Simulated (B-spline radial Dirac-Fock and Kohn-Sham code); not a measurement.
Bk: photoemission with 600 eV photons

System: neutral berkelium, [Rn] 5f9 7s2.

Input of the calculation (task.json; shells as n, l, electrons):

```json
{"items": [{
  "Z": 97,
  "q": 0,
  "cfg": [[1, 0, 2], [2, 0, 2], [2, 1, 6], [3, 0, 2], [3, 1, 6], [3, 2, 10], [4, 0, 2], [4, 1, 6], [4, 2, 10], [4, 3, 14], [5, 0, 2], [5, 1, 6], [5, 2, 10], [5, 3, 9], [6, 0, 2], [6, 1, 6], [7, 0, 2]],
  "A": 247,
  "rrms": 5.8153,
  "do": ["binding", "quiet", "photo", "scan"],
  "hv": [21.22, 40.81, 60, 80, 100, 150, 200, 300, 400, 600, 800, 1000, 1253.6, 1486.9, 2000, 2984.4, 4000, 5414.7, 6000, 8047.8, 9251.7, 12000, 15000, 17479.3, 22162.9, 30000, 40000, 59318.2, 80000, 100000, 150000, 200000]
}]}
```

Run with: `python xray_run.py task.json out`

These are calculated numbers from an atomic code on a B-spline grid; the model is independent-particle photoionisation in a Dirac-Hartree-Slater potential with a Latter tail, all multipoles, thresholds from Dirac-Fock ΔSCF. The asymmetry parameter β is from the dipole term alone. Kinetic energies are from the vacuum level. Open shells are spread statistically over j, without multiplet splitting.

The last column is dσ/dΩ = σ/(4π) · [1 + β P₂(cos θ)] at θ = 90° from the polarisation vector of linearly polarised light.

```
  subshell  electrons  binding (eV)  kinetic (eV)  σ (kb)      β  dσ/dΩ (kb/sr)
N6 (4f5/2)          6         516.6         83.41     624   1.31           17.1
N7 (4f7/2)          8         501.7         98.31       ?      ?              ?
   O1 (5s)          2         409.0         191.0    32.7   0.72           1.66
O2 (5p1/2)          2         331.9         268.1    24.7  -0.04           2.01
O3 (5p3/2)          4         254.4         345.6     123   0.23           8.64
O4 (5d3/2)          4         139.2         460.8    89.3  -0.21           7.85
O5 (5d5/2)          6         127.5         472.5     152   0.35           10.0
O6 (5f5/2)       3.86          7.00         593.0     106   0.53           6.18
O7 (5f7/2)       5.14          5.46         594.5     138   0.60           7.70
   P1 (6s)          2         62.14         537.9    8.95   1.14          0.306
P2 (6p1/2)          2         37.45         562.5    5.20   0.23          0.366
P3 (6p3/2)          4         24.91         575.1    20.6   0.60           1.14
   Q1 (7s)          2          5.13         594.9   0.889   1.19         0.0286
```

Question: What are σ and β for N7 (4f7/2)?

Answer: σ = 1270 kb, the largest of all subshells and 49 % of the total, and β = 0.99, which gives dσ/dΩ = 50.9 kb/sr.
